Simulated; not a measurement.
Reactions of CH3Cl2Ga, SMILES `[CH3][Ga]([Cl])[Cl]`.

Gas-phase electronic energies from the program, PBE0-D4/def2-TZVP geometries. CCSD(T)/CBS is the MP2 limit (def2-TZVPP, def2-QZVPP) plus CCSD(T) − MP2 in def2-TZVPP, frozen cores. This one scheme is used for every species. Functionals use def2-TZVPP. B3LYP here is the variant with VWN-RPA as its local correlation; programs differ in this. Elements past krypton have def2 core potentials. For Ga, I outer-core shells are correlated without core-valence functions, which leaves a few kJ/mol of doubt a bond. Scalar relativity is left out up to krypton. One conformer a species, not always the lowest.

```json
{"reaction": "`[CH3][Ga]([Cl])[Cl]` + H₂ → `[CH3][GaH][Cl]` + HCl", "HF/CBS(def2) (kcal/mol)": "23.9", "B2PLYP (kcal/mol)": "25.0", "B3LYP-D4 (kcal/mol)": "25.3", "CCSD(T)/CBS(def2) (kcal/mol)": "25.3"}
{"reaction": "`[CH3][Ga]([Cl])[Cl]` + `CC1=C(F)C1` → `CC1=C(F)C1C` + `[Cl][GaH][Cl]`", "HF/CBS(def2) (kcal/mol)": "7.3", "B2PLYP (kcal/mol)": "8.9", "B3LYP-D4 (kcal/mol)": "8.6", "CCSD(T)/CBS(def2) (kcal/mol)": "9.4"}
{"reaction": "`[CH3][Ga]([Cl])[Cl]` + `c1ccccc1` → `[CH3][Ga]([Cl])[c]1ccccc1` + HCl", "HF/CBS(def2) (kcal/mol)": "35.8", "B2PLYP (kcal/mol)": "30.0", "B3LYP-D4 (kcal/mol)": "28.8", "CCSD(T)/CBS(def2) (kcal/mol)": "27.3"}
{"reaction": "`[CH3][Ga]([Cl])[Cl]` + `CCC` → `C[CH](C)[Ga]([CH3])[Cl]` + HCl", "HF/CBS(def2) (kcal/mol)": "42.8", "B2PLYP (kcal/mol)": "36.2", "B3LYP-D4 (kcal/mol)": "34.6", "CCSD(T)/CBS(def2) (kcal/mol)": "32.7"}
{"reaction": "`[CH3][Ga]([Cl])[Cl]` + HI → `[CH3][Ga]([Cl])[I]` + HCl", "HF/CBS(def2) (kcal/mol)": "-1.7", "B2PLYP (kcal/mol)": "-2.6", "B3LYP-D4 (kcal/mol)": "-2.8", "CCSD(T)/CBS(def2) (kcal/mol)": "-3.8"}
{"reaction": "`[CH3][Ga]([Cl])[Cl]` + `C#N` → `[CH3][Ga]([Cl])[C]#N` + HCl", "HF/CBS(def2) (kcal/mol)": "20.5", "B2PLYP (kcal/mol)": "19.1", "B3LYP-D4 (kcal/mol)": "19.5", "CCSD(T)/CBS(def2) (kcal/mol)": "18.8"}
{"reaction": "`[CH3][Ga]([Cl])[Cl]` + H₂ → `[Cl][GaH][Cl]` + CH₄", "HF/CBS(def2) (kcal/mol)": "-11.5", "B2PLYP (kcal/mol)": "-6.6", "B3LYP-D4 (kcal/mol)": "-6.1", "CCSD(T)/CBS(def2) (kcal/mol)": "-4.5"}
```

Largest T1 diagnostic: 0.014, for `C#N`.

Wall-clock times of runs on species here (2 to 17 atoms): PBE0-D4/def2-TZVPP single point (16 runs), 0.05 to 11 s each on 2 to 4 threads, plus one NVIDIA H100 GPU for 2 of the runs; B3LYP-D4/def2-TZVPP single point (16 runs), 0.1 to 15 s each on 2 to 4 threads, plus one NVIDIA H100 GPU for 2 of the runs; MP2/def2-QZVPP single point (11 runs), 4.1 to 39 s each on 2 to 4 threads, plus one NVIDIA H100 GPU for 3 of the runs; PBE0-D4/def2-TZVP vibrational analysis (13 runs), 0.15 s to 4.1 min each on 2 to 4 threads, plus one NVIDIA H100 GPU for one of the runs. They ran on AMD EPYC 7R13 or Arm Neoverse V1 (where recorded). Some hosts and some GPUs were shared with other jobs. The program was a development build.
